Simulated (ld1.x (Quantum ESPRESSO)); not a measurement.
Pseudopotential generation for cerium (Ce): ultrasoft, LDA (PZ), fully relativistic.

```
Element                 : Ce (Z = 58)
Generator               : ld1.x (Quantum ESPRESSO) 7.5
Type                    : ultrasoft
Functional              : LDA (PZ)
Relativity              : fully relativistic
Frozen core             : [Kr] 4d10
Valence charge          : 12
Reference configuration : 4f1 5s2 5p6 5d1 6s2 6p0
Partial waves           : 5s (bound): rcut 1.95, rcutus 2.65 bohr; 6s (bound): rcut 1.95, rcutus 2.65 bohr; 5p (bound): rcut 2.30, rcutus 2.90 bohr; 6p (bound, empty): rcut 2.30, rcutus 2.90 bohr; 5d (bound): rcut 3.40, rcutus 3.90 bohr; 5d channel at 0.1 Ry: rcut 3.40, rcutus 3.90 bohr; 4f (bound): rcut 1.55, rcutus 1.65 bohr; 4f channel at 0.4 Ry: rcut 1.55, rcutus 1.65 bohr
Local potential         : all-electron potential smoothed inside 1.35 bohr (lloc = -1)
Core correction         : none
Augmentation charge     : PSQ, inside the norm-conserving radii
```

Open shells are filled in proportion to 2j + 1 (rel_dist='average').

All-electron outer shells of the reference configuration (LDA (PZ), scalar-relativistic, ld1.x):

```
shell  level (eV)  outermost node (bohr)  outermost maximum (bohr)
   4p     -210.63                   0.33                      0.62
   4d     -110.44                   0.31                      0.66
   5s      -40.72                   0.75                      1.37
   5p      -23.30                   0.81                      1.53
   4f       -5.61                      –                      0.71
   6s       -3.89                   1.81                      3.68
   5d       -3.18                   0.92                      2.18
   6p       -1.41                   2.15                      4.90
```

Problem. Is the overlap operator S = 1 + Σ q|β⟩⟨β| positive definite (Bessel basis up to 400 Ry)?

Solution. No: its lowest eigenvalue is -0.456, in the p1/2 channel, so the generalised eigenproblem breaks down once the basis is large enough.

Its largest configuration-test error is +3.1 meV (4f1 5s2 5p6 5d1 6s0 6p0). Test run stopped at test 3 of 7 (negative rho).

A Bessel basis up to 400 Ry misses an occupied level by 0.04 Ry, so cutoffs and ghosts were not judged. Its overlap operator is not positive definite in a basis up to 400 Ry (lowest eigenvalue p1/2 -0.46, p3/2 -0.39), so the file is unfit for use: the generalised eigenproblem breaks down once the basis is large enough, and its test numbers describe a broken file.

The calculation behind this needed 2.6 s (wall time) on one thread (processor not recorded).
